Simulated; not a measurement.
Reactions of C2H3F3Si (`C=C[Si](F)(F)F`).

Program: an electronic-structure code. Geometries: PBE0-D4/def2-TZVP. ΔE: electronic, gas phase. CCSD(T)/CBS adds triple-zeta CCSD(T) − MP2 to the extrapolated MP2 energy (def2 sets, frozen cores). This one scheme is used for every species, atoms too. DFT in def2-TZVPP. Open shells (•) are unrestricted, without spin–orbit coupling. Spin–orbit coupling would lower the free atoms: a little for C, F, Si. def2 core potentials past Kr. For I, Se, Ti outer-core shells are correlated without core-valence functions, so the limit isn't a true one: a few kJ/mol of doubt a bond, and 10 to 20 or more in all where bonds break to atoms. Scalar relativity is left out up to krypton. One conformer a species, not always the lowest.

| reaction | CCSD(T)/CBS(def2) (kJ/mol) |
| --- | --- |
| `C=C[Si](F)(F)F` → 2 C• + 3 F• + 3 H• + Si• | ? |
| `C=C[Si](F)(F)F` + HI → `F[Si](F)(F)I` + `C=C` | -58 |
| `C=C[Si](F)(F)F` + CH₃NH₂ → `C=CNC` + `F[SiH](F)F` | 43 |
| `C=C[Si](F)(F)F` + SiH₄ → `C=C[Si](F)(F)[SiH3]` + H–F | 170 |
| `C=C[Si](F)(F)F` + CH₃NH₂ → `CN[Si](F)(F)F` + `C=C` | ? |
| `C=C[Si](F)(F)F` + `CCB(F)F` → `FB(F)[Si](F)(F)F` + `C=CCC` | 85 |
| `C=C[Si](F)(F)F` + H₂Se → `F[Si](F)(F)[SeH]` + `C=C` | ? |
| `C=C[Si](F)(F)F` + `[F][Ti]1234([Cl])([Cl])[C@H]5[C@@H]1[C@@H]2[C@@H]3[C@H]54` → `C=C[Si](F)(F)Cl` + `[F][Ti]1234([F])([Cl])[C@H]5[C@@H]1[C@@H]2[C@@H]3[C@H]54` | 50 |
| `C=C[Si](F)(F)F` + H₂ → `C=C[SiH](F)F` + H–F | 139 |

Problem. Fill in the missing values. (Estimate.)

Solution. The calculation gave: `C=C[Si](F)(F)F` → 2 C• + 3 F• + 3 H• + Si•: +4031.8 kJ/mol; `C=C[Si](F)(F)F` + CH₃NH₂ → `CN[Si](F)(F)F` + `C=C`: -64.0 kJ/mol; `C=C[Si](F)(F)F` + H₂Se → `F[Si](F)(F)[SeH]` + `C=C`: -42.0 kJ/mol.

Largest T1 diagnostic: 0.020, for `[F][Ti]1234([Cl])([Cl])[C@H]5[C@@H]1[C@@H]2[C@@H]3[C@H]54`.

Wall times of runs on species here (2 to 14 atoms): PBE0-D4/def2-TZVPP single point (21 runs), 0.05 to 11 s each on 2 to 4 threads, plus one NVIDIA H100 GPU for 3 of the runs; PBE0-D4/def2-TZVP vibrational analysis (20 runs), 0.15 s to 4.4 min each on 2 to 4 threads, plus one NVIDIA H100 GPU for 2 of the runs. They ran on various AMD EPYC, Arm Neoverse and Intel Xeon processors (where recorded). Some hosts and some GPUs were shared with other jobs. The program was a development build.
